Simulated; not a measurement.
ClFH3Si2 (`F[SiH][SiH2]Cl`) radical. The species carries charge 0 and has multiplicity 2.

Cartesian coordinates in Å:
```
F -0.815 -0.395 2.324
Si -1.055 0.320 0.902
Si 0.509 -0.414 -0.682
Cl 0.137 0.757 -2.337
H -0.992 1.794 1.128
H 1.930 -0.227 -0.289
H 0.286 -1.834 -1.046
```

Question: What are the harmonic wavenumbers in cm⁻¹ at PBE0-D4/def2-TZVP (finite differences of forces, unscaled)? (Estimate.)

Answer: Computed: 49, 88, 192, 388, 437, 545, 590, 670, 755, 802, 871, 941, 2185, 2215, 2242.

Question: Is this a minimum?

Answer: Yes, all 15 modes are real.

Question: Give the ideal-gas thermochemistry at 298.15 K and 1 bar (rigid rotor, harmonic oscillator; point group C1, symmetry number 1).

Answer: Zero-point energy 77.6 kJ/mol; H(298) − E = 96.7 kJ/mol; entropy 349.5 J/(mol·K), of which translation 167.9, rotation 114.3, vibration 61.5, electronic 5.8; G(298) − E = -7.5 kJ/mol. Modes under 100 cm⁻¹ are hindered rotations or soft bends, so the harmonic entropy is rough.

Question: And at 400, 500, 600, 800 and 1000 K?

Answer: 
```json
{"T (K)": "400", "H − E (kJ/mol)": "106.9", "S (J/mol/K)": "378.6", "G − E (kJ/mol)": "-44.6"}
{"T (K)": "500", "H − E (kJ/mol)": "117.9", "S (J/mol/K)": "403.3", "G − E (kJ/mol)": "-83.7"}
{"T (K)": "600", "H − E (kJ/mol)": "129.8", "S (J/mol/K)": "424.8", "G − E (kJ/mol)": "-125.1"}
{"T (K)": "800", "H − E (kJ/mol)": "155.2", "S (J/mol/K)": "461.3", "G − E (kJ/mol)": "-213.9"}
{"T (K)": "1000", "H − E (kJ/mol)": "182.3", "S (J/mol/K)": "491.5", "G − E (kJ/mol)": "-309.2"}
```

Question: Rotational constants (cm⁻¹)?

Answer: 0.3381, 0.04604, 0.04136.

Wall times of runs on this molecule (7 atoms): PBE0-D4/def2-TZVP relaxation, 85 s; PBE0-D4/def2-TZVP vibrational analysis, 4.7 min. They ran on 4 threads (processor not recorded). The program was a development build.
